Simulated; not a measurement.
P+, configuration [Ne] 3s2 3p2. All-electron calculation, scalar-relativistic Kohn-Sham, PBEsol, spin-polarised, spherical densities, finite nucleus; open shells are filled with parallel spins first; Fermi nuclear charge, rms radius 3.1889 fm. Program: a radial shooting solver on a logarithmic mesh with Libxc functionals.

Radial electron density D(r) = 4 pi r^2 rho(r):

```
   r/bohr * D(r) (the largest magnitude, 17.1, reaches the edge; | marks zero)
 0.008367 |    *
  0.01081 |       *
  0.01407 |           *
  0.01832 |                *
  0.02386 |                        *
  0.03082 |                                 *
  0.04014 |                                          *
  0.05226 |                                                  *
  0.06805 |                                                      *
  0.08861 |                                                   *
   0.1145 |                                            *
    0.149 |                                    *
   0.1941 |                                  *
   0.2527 |                                         *
   0.3264 |                                                 *
   0.4251 |                                                 *
   0.5535 |                                    *
   0.7207 |                   *
    0.931 |         *
    1.212 |      *
    1.579 |       *
    2.055 |     *
    2.655 |  *
    3.457 |*
    4.502 *
    5.862 *
    7.572 *
```

D(r) has 3 maxima, at r = 0.0697, 0.371, 1.57 bohr, and minima at 0.178, 1.17 bohr, inside which lie 2.18, 10.38 electrons.

Time and hardware: the run behind this took 0.11 s of wall time on one thread (processor not recorded).
